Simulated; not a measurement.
Results of a calculation; reference values are marked as such.
Rg, configuration [Rn] 5f14 6d10 7s1 (a chosen configuration; the ground configuration is not known). Code: a radial shooting solver on a logarithmic mesh with Libxc functionals. Model: non-relativistic Kohn-Sham, exchange-only B88, spin-polarised, spherical densities, point nucleus; open shells are filled with parallel spins first (spin-orbit coupling, left out, can overturn this in heavy ions); relativity is left out, which matters for an element this heavy.

Normalised radial functions P(r) = r R(r), r in bohr:

r,7s up
0.0004509,0.0058
0.000626,0.0079
0.000862,0.0105
0.001197,0.0141
0.001661,0.0185
0.002288,0.0237
0.003176,0.0295
0.004409,0.0349
0.00612,0.0383
0.008428,0.0368
0.0117,0.0267
0.01624,0.0049
0.02237,-0.0259
0.03105,-0.0552
0.0431,-0.0574
0.05936,-0.0125
0.0824,0.0612
0.1144,0.0791
0.1588,-0.0191
0.2187,-0.1151
0.3035,-0.0234
0.4214,0.1503
0.5803,0.0745
0.8056,-0.1890
1.118,-0.2137
1.54,0.0876
2.138,0.4338
2.968,0.5748
4.12,0.4880
5.673,0.2916
7.876,0.1150
10.93,0.0275

7s up: eigenvalue -3.570 eV, 6 radial nodes at r = 0.0172, 0.0629, 0.151, 0.316, 0.638, 1.43 bohr, <r> = 3.76 bohr, 90 % of the charge inside 5.69 bohr.

Time and hardware: the run behind this took 0.4 s (wall time) on one thread (processor not recorded).
